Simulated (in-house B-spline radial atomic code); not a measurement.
A calculation on U⁷⁺: its settings, and results tabulated from the run. Method: scalar-relativistic (X2C) LDA exchange-only, spin-polarised, spherical fractional occupations, Fermi nucleus of rms radius 5.8571 fm. Calculated with an all-electron radial atomic-structure program (B-spline basis).

Command:
```bash
python run_scf.py task.json out
```
Settings (nuclear radius in fm, mass in u):
```
Z                92
configuration    [Xe] 4f14 5d10 6s2 6p5
hamiltonian      x2c
method           lda,
spin_polarised   True
nucleus          fermi
rms_radius       5.8571
atomic_mass      238.05079
speed_of_light   137.035999084
```

Output (hartree, bohr):
```
 radial grid: 67 intervals, B-splines of order 8, outer radius 24.9351 bohr

 iter        energy (Eh)    residual
    1      -27939.600038    1.44e+00
    2      -27949.788603    4.40e-01
    3      -27952.541398    1.05e-01
    4      -27952.709671    3.02e-02
    5      -27952.725648    1.20e-02
    6      -27952.728081    1.90e-03
    7      -27952.728125    6.45e-04
    8      -27952.728131    5.13e-06
    9      -27952.728131    2.54e-07

 total energy                    -27952.72813
 kinetic                           34228.0335
 electron-nucleus                 -71904.6304
 Hartree                           10180.7109
 exchange-correlation               -456.8422

 orbital      occ     eigenvalue          <r>       <r^2>       <1/r>       r_max
 1s up      1.000     -4240.8943    0.0127265 0.000234086     141.458    0.007059
 1s down    1.000     -4240.8920    0.0127265 0.000234086     141.458    0.007059
 2s up      1.000      -795.4242    0.0563466   0.0038358      33.853     0.04814
 2s down    1.000      -795.4230    0.0563466   0.0038358     33.8529     0.04814
 2p up      3.000      -667.5067    0.0525661  0.00340467     24.7693      0.0404
 2p down    3.000      -667.5049    0.0525661  0.00340468     24.7693      0.0404
 3s up      1.000      -203.3862     0.147319   0.0249989     11.9403       0.137
 3s down    1.000      -203.3847     0.147319   0.0249988     11.9403       0.137
 3p up      3.000      -167.6724     0.150931   0.0265521     9.57432       0.139
 3p down    3.000      -167.6709     0.150931   0.0265521     9.57431       0.139
 3d up      5.000      -134.2021     0.138286   0.0223616     8.66196      0.1138
 3d down    5.000      -134.2007     0.138286   0.0223616     8.66197      0.1138
 4s up      1.000       -54.2725      0.32043    0.116074     5.01531      0.3053
 4s down    1.000       -54.2703     0.320427    0.116071     5.01533      0.3053
 4p up      3.000       -42.5118     0.343634    0.134277     4.17768      0.3247
 4p down    3.000       -42.5094     0.343628    0.134271     4.17774      0.3247
 4d up      5.000       -29.9699      0.35824    0.147786     3.70909      0.3291
 4d down    5.000       -29.9674     0.358228    0.147775      3.7092      0.3291
 5s up      1.000       -14.6180     0.666083    0.495984     2.20049      0.6337
 5s down    1.000       -14.6124     0.666014     0.49585     2.20063      0.6338
 5p up      3.000       -10.9217     0.744633    0.622043     1.84634      0.7004
 5p down    3.000       -10.9153     0.744342    0.621474     1.84691      0.7004
 4f up      7.000       -17.0014     0.354693    0.147315     3.35269      0.2852
 4f down    7.000       -16.9988     0.354671    0.147295     3.35285      0.2852
 5d up      5.000        -6.8397      0.86971    0.856492     1.52579      0.7931
 5d down    5.000        -6.8297     0.868468    0.853827     1.52781      0.7929
 6s up      1.000        -4.6846      1.38322      2.1233    0.983105        1.31
 6s down    1.000        -4.6508      1.38102     2.11744    0.985801       1.307
 6p up      3.000        -3.6343      1.59899     2.83955    0.820976       1.507
 6p down    2.000        -3.5968      1.59913     2.84153     0.82147       1.505

 Slater integrals (Eh)
   F0(6s up,6s up)               0.648760
   F0(6s up,6s down)             0.649266
   F0(6s up,6p up)               0.598338
   G1(6s up,6p up)               0.385356
   F0(6s up,6p down)             0.598353
   F0(6s down,6s down)           0.649775
   F0(6s down,6p up)             0.598685
   F0(6s down,6p down)           0.598701
   G1(6s down,6p down)           0.385048
   F0(6p up,6p up)               0.561298
   F2(6p up,6p up)               0.310083
   F0(6p up,6p down)             0.561275
   F2(6p up,6p down)             0.309897
   F0(6p down,6p down)           0.561252
   F2(6p down,6p down)           0.309711
```


One-electron X2C: radii and densities carry no picture-change correction, so inner-shell <1/r> comes out high (for 1s by about 2 % at Z = 33, 5 % at 54, 10 % at 75, 30 % at 118) and <r> low.

The run behind this took 0.22 s of wall time on one thread (processor not recorded).
